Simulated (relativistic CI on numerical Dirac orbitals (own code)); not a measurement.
A reference radial Dirac CI calculation of Ds II gave the lowest total energy -44908.73453 Ha in 25 SCF steps, from this input:

```
atom Ds  Z=110  charge=1  electrons=109
nucleus A=282  rms_radius_fm=6.0522
hamiltonian dirac-coulomb  breit=on  qed=on  c_scale=1
orbitals kli  potential=per-configuration
slater_scale 1
correlation none
mixing on
grid step=0.0125 r_max=161.8
scf mixing=0.4 start=green max_iterations=150 tolerance=2e-08 node_fill=0.05
configurations
  [Rn] 5f14 6d7 7s2
  [Rn] 5f14 6d8 7s
end
```

One setting was then changed (and the iteration limit cut to 62), and the output read:

```
SCF 1: [Rn] 5f14 6d7 7s2
 iter      energy (Ha)   residual   last orbital (Ha)
    1    -44987.124114   3.54e+00     -1.32235
    2    -45031.714085   1.55e+00     -0.70482
    3    -45033.082087   6.76e-01     -0.67516
    4    -45033.375280   1.15e-01     -0.71606
    5    -45033.008788   4.34e-02     -0.70352
    6    -45032.989103   1.09e-02     -0.70205
    7    -45033.039270   4.44e-03     -0.70569
    8    -45033.026400   4.90e-04     -0.70485
    9    -45033.025939   1.78e-04     -0.70473
   10    -45033.025383   5.43e-06     -0.70471
   11    -45033.025377   6.10e-07     -0.70472
   12    -45033.025377   2.15e-07     -0.70472
   13    -45033.025377   3.67e-08     -0.70472
   14    -45033.025377   1.30e-08     -0.70472
SCF 2: [Rn] 5f14 6d8 7s
 iter      energy (Ha)   residual   last orbital (Ha)
    1    -44986.129061   3.55e+00     -1.32235
    2    -45031.611271   1.54e+00     -0.68827
    3    -45033.050357   6.84e-01     -0.65857
    4    -45033.292288   1.30e-01     -0.70040
    5    -45032.967870   4.47e-02     -0.68589
    6    -45032.925968   1.85e-02     -0.68381
    7    -45033.004797   6.96e-03     -0.68896
    8    -45032.982902   5.13e-04     -0.68746
    9    -45032.984424   1.86e-04     -0.68744
   10    -45032.983863   7.89e-06     -0.68742
   11    -45032.983851   7.65e-07     -0.68742
   12    -45032.983848   3.17e-07     -0.68742
   13    -45032.983849   1.03e-08     -0.68742
orbital energies (Ha): 5f5/2 -2.2115  5f7/2 -2.0347  6s -4.5430  6p1/2 -3.2727  6p3/2 -1.9835  6d3/2 -0.6525  6d5/2 -0.5722  7s -0.7047
configuration averages (Ha): Dirac-Coulomb, Breit, QED
  6d7 7s2                     -45033.025377   73.368141   52.979966
  6d8 7s                      -45032.983849   73.367004   52.978108
levels: no., configuration, term, J, E (cm-1), weight
   1 6d7 7s2                4F   9/2              0.0  0.64
   2 6d7 7s2                2P   3/2           4047.9  0.47
   3 6d7 7s2                2D   5/2          11068.7  0.46
   4 6d8 7s                 4F   9/2          17583.3  0.91
   5 6d7 7s2                4F   7/2          23420.6  0.75
   6 6d8 7s                 4P   5/2          27017.7  0.40
   7 6d8 7s                 4F   7/2          27344.4  0.46
   8 6d7 7s2                4P   3/2          28838.1  0.33
   9 6d7 7s2                2P   1/2          28997.1  0.52
  10 6d7 7s2                2G   9/2          29742.3  0.34
  11 6d7 7s2                4P   5/2          32499.8  0.52
  12 6d8 7s                 2D   3/2          34374.2  0.35
  13 6d7 7s2                2H   11/2         36361.1  1.00
  14 6d7 7s2                2G   7/2          36928.1  0.45
lowest total energy -44906.863593 Ha
end: converged
```

(1) Which setting was changed?
A. speed of light
B. node fill of the KLI weights
C. QED terms
D. start potential

Results:

(1) B. The node fill of the KLI weights 50. This setting is bad on purpose; its numbers may not be properties of the ion.
